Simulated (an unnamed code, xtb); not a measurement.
One start, two levels: Al2(mu-H)2(OH)4 (force-field geometry with each hydride closer to one Al than to the other; counted bonds 1 Al–Al, 2 Al–H, 4 Al–O, 4 H–O), all coordinates scaled by 1.25.

```xyz
12

Al     0.0180     1.1261    -1.1217
Al    -0.0120    -1.1208     1.1362
H     -1.4497     0.2269     0.5054
O      0.4129     3.0291    -0.4857
H      0.6255     4.1002    -0.0357
O     -0.7217     0.5413    -2.9373
H     -1.0948     0.0566    -3.9453
H      1.4645    -0.1949    -0.4635
O      0.7682    -0.5942     2.9512
H      1.2128    -0.1341     3.9434
O     -0.4589    -3.0034     0.4721
H     -0.7646    -4.0327    -0.0190
```
Charge 0, spin multiplicity 1.

With GFN2-xTB as run in xtb 6.7.1 the first stationary point (minimum) lies 9.95 eV below the start; the counted bonds are there, with each hydride bonded to one Al only; point group C2h.

Problem. What does PBE0-D3(BJ)/def2-TZVP, restricted in the unnamed code give from the same start?

Solution. A different structure: the first stationary point (minimum) lies 12.54 eV below the start; both Al–H–Al bridges close (formed Al1–H3, Al2–H8), giving the doubly hydride-bridged dimer; point group Ci.
Bond lengths (Å): Al1–Al2 2.561, Al1–H3 1.745, Al1–O4 1.690, Al1–O6 1.688, Al1–H8 1.728, Al2–H3 1.728, Al2–H8 1.745, Al2–O9 1.688, Al2–O11 1.690, O4–H5 0.955, O6–H7 0.955, O9–H10 0.955, O11–H12 0.955; angles (°): Al2–Al1–H3 42.2, Al2–Al1–O4 113.9, Al2–Al1–O6 122.7, Al2–Al1–H8 42.7, H3–Al1–O4 108.6, H3–Al1–O6 112.2, H3–Al1–H8 84.9, O4–Al1–O6 123.4, O4–Al1–H8 106.1, O6–Al1–H8 114.8, Al1–Al2–H3 42.7, Al1–Al2–H8 42.2, Al1–Al2–O9 122.7, Al1–Al2–O11 113.8 (the first ones only).  Bonds are judged by distance (1.2 times the sum of covalent radii, 1.32 for bridging hydrogen, 1.5 where pieces are held stiffly; atoms across a flat four-ring of two O, N, S or halogen bridges, and doubly bridged s-block atoms, are not joined).
